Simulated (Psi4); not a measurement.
**GeNH2F (SMILES [NH2][Ge][F]): methods side by side**

The species is GeNH2F (5 atoms), meant as a singlet with charge 0. SMILES: `[NH2][Ge][F]`. The coordinates come from a PBE0-D4/def2-TZVP relaxation. This is one conformer, not always the lowest.

```xyz
5

N    -0.4777    0.3476   -0.2047
Ge    0.4341   -0.3052    1.2172
F     1.5983   -1.2039    0.2355
H    -1.2801    0.9526   -0.1306
H    -0.2245    0.1353   -1.1587
```

Each level gives the energy change with the N1–H4 bond stretched from 1.008 to 1.310 Å (eV). The values are calculated.

```
                         level                    kind  program  value (eV)  less CCSD(T)/cc-pVDZ  CPU time (all runs)
       HF/cc-pVDZ (restricted)            Hartree–Fock     Psi4        1.36                 +0.27                 50 s
    SVWN5/cc-pVDZ (restricted)                     LDA     Psi4        0.99                 -0.10                 48 s
   revPBE/cc-pVDZ (restricted)                     GGA     Psi4        0.99                 -0.10                 25 s
   r2SCAN/cc-pVDZ (restricted)                meta-GGA     Psi4        1.10                 +0.01                 62 s
   M06-2X/cc-pVDZ (restricted)         hybrid meta-GGA     Psi4        1.14                 +0.05                 66 s
     PBE0/cc-pVDZ (restricted)           global hybrid     Psi4        1.14                 +0.05                 41 s
CAM-B3LYP/cc-pVDZ (restricted)  range-separated hybrid     Psi4        1.13                 +0.04                 32 s
    wB97X/cc-pVDZ (restricted)  range-separated hybrid     Psi4        1.16                 +0.07                 61 s
      MP3/cc-pVDZ (restricted)     perturbation theory     Psi4        1.17                 +0.08                 23 s
  CCSD(T)/cc-pVDZ (restricted)   coupled cluster or CI     Psi4        1.09                  0.00                 40 s
```

CCSD(T)/cc-pVDZ (restricted) is the highest level here, not the true value. All-electron rows without a relativistic Hamiltonian named are non-relativistic. The first shape isn't each level's own minimum. The values span 0.99 to 1.36 eV. In the correlated wave-function rows the outer d shell of Ge is correlated, in sets not made for it. Times are those of the runs behind each value, whatever else they computed, on shared processors of several kinds: orders of magnitude only.

Timing: 20 timed runs behind this (inputs of 5 atoms) took 11 to 46 s of wall time each (median 21 s), on one thread of various Intel Xeon processors. The hosts were shared with other jobs, which can slow a run.
